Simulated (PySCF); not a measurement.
Cl3OTa, singlet, at a GFN2-xTB geometry (such geometries of metal compounds can be far from the true shape) (core potentials on Ta), with bond 4-1 at 1.3 times its length.

The PySCF input:
```python
from pyscf import gto, scf

mol = gto.Mole()
mol.atom = '''
    Ta    0.156651    0.088500   -0.150027
    O     1.288746    0.728075   -1.234251
    Cl    1.086937   -0.915896    1.590304
    Cl   -1.568935   -1.881865   -1.344212
    Cl   -1.195361    1.620410    0.703384
'''
mol.basis = 'def2-svp'
mol.ecp = {'Ta': 'def2-svp'}
mol.charge = 0
mol.spin = 0
mol.verbose = 4
mol.build()

mf = scf.RHF(mol)
mf = mf.density_fit(auxbasis='def2-universal-jkfit')
mf.kernel()
mf.analyze()
```

Problem. Estimate the dipole moment that DF-HF/def2-SVP in PySCF returns for this input.

Solution. 3.54 D

Problem. Predict the number of basis functions from DF-HF/def2-SVP.

Solution. 100

Problem. What is the computed nuclear repulsion energy (DF-HF/def2-SVP)?

Solution. 359.7684 Eh

Problem. Give the total energy at the level DF-HF/def2-SVP.

Solution. -1509.4456 Eh
